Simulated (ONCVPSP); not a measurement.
## Reading a pseudo-wave (francium)

Columns: radius, all-electron u(r) and pseudo u(r) of the 6s shell (level -29.94 eV) of francium in the configuration [Xe] 4f14 5d10 6s2 6p6 7p1; PBE, scalar-relativistic, ONCV scheme, ONCVPSP 4.0.1.

| r (bohr) | all-electron | pseudo |
| --- | --- | --- |
| 0.200 | 0.1254 | 0.1055 |
| 0.400 | -0.0230 | 0.2174 |
| 0.600 | -0.4851 | 0.3406 |
| 0.800 | -0.2009 | 0.4732 |
| 1.000 | 0.2954 | 0.6031 |
| 1.200 | 0.6684 | 0.7124 |
| 1.400 | 0.8567 | 0.7866 |
| 1.600 | 0.9005 | 0.8179 |
| 1.800 | 0.8548 | 0.8031 |
| 2.000 | 0.7629 | 0.7436 |
| 2.200 | 0.6535 | 0.6503 |
| 2.400 | 0.5441 | 0.5440 |
| 2.600 | 0.4436 | 0.4436 |
| 2.800 | 0.3559 | 0.3559 |
| 3.000 | 0.2822 | 0.2822 |
| 3.200 | 0.2216 | 0.2216 |
| 3.400 | 0.1728 | 0.1728 |
| 3.600 | 0.1339 | 0.1339 |
| 3.800 | 0.1033 | 0.1033 |
| 4.000 | 0.0794 | 0.0794 |
| 4.200 | 0.0608 | 0.0608 |
| 4.400 | 0.0465 | 0.0465 |
| 4.600 | 0.0354 | 0.0354 |
| 4.800 | 0.0269 | 0.0269 |
| 5.000 | 0.0204 | 0.0204 |
| 5.200 | 0.0154 | 0.0154 |

Q: How many radial nodes do the two functions have?

A: The all-electron 6s function has n − l − 1 = 5 (the table is too coarse to show those close to the nucleus); the pseudo-wave has 0, since the states of the same l below it are removed with the core.

Q: At about which radius was the pseudo-wave matched?

A: 2.50 bohr, where the columns begin to agree (steps of 0.20 bohr).

Q: Is the pseudo-wave norm-conserving?

A: Yes: the ONCV scheme keeps the norm inside the radius equal to the all-electron one, which fixes the energy derivative of the logarithmic derivative at the level.

Run time: the ONCVPSP run behind this needed 4.9 s of wall time on one thread (processor not recorded).
